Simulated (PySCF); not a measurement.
## Deprotonation enthalpy (ΔH): calculation against experiment

These are calculated values, ωB97X-D3(BJ)/ma-def2-TZVP in PySCF (grid level 2) at geometries from PBE0-D3(BJ)/ma-def2-SVP. The prefix ma- adds one diffuse s and one diffuse p function on all atoms but H. ωB97X-D3(BJ) is ωB97X-V with D3(BJ) in place of VV10. Zero-point and thermal terms (298.15 K, 1 bar) come from unscaled PBE0-D3(BJ)/ma-def2-SVP harmonic frequencies, with soft modes damped to free rotors in the entropy.

```tsv
molecule	computed / kJ/mol	measured / kJ/mol	difference
cyanoacetic acid, N#CCC(=O)O (C3H3NO2)	1383	1382	1
imidazole, c1c[nH]cn1 (C3H4N2)	1475	1464	10
CSCC#N (C3H5NS)	1505	1496	9
dibromomethane, BrCBr (CH2Br2)	1566	1544	22
acrylonitrile, C=CC#N (C3H3N)	1572	1553	19
COC(C)=O (C3H6O2)	1577	1556	21
allyl bromide, C=CCBr (C3H5Br)	1594	1570	24
N[SiH3] (H5NSi)	1588	1571	17
1,2-butadiene, C=C=CC (C4H6)	1628	1608	20
ammonia, N (NH3)	1702	1688	14
```

Measured values: NIST Chemistry WebBook, evaluated or the median of agreeing entries. Evaluated proton affinities, basicities and acidities carry uncertainties of about 8 kJ/mol, some more. Mean signed difference 15.6 kJ/mol, mean absolute 15.6 kJ/mol, over these rows.

What do calculation and experiment give for ethylgermane, `C[CH2][GeH3]` (C2H8Ge)?

Computed 1548 kJ/mol, measured 1532 kJ/mol.

Differences come from unrounded values, so a last digit can differ from that of the printed terms.

Cost: 11 timed runs behind this (inputs of 4 to 11 atoms) needed 7.2 s to 18 min of wall time each (median 7.5 min), on one thread of various AMD EPYC, Arm Neoverse and Intel Xeon processors. The hosts were shared, so the times are rough.
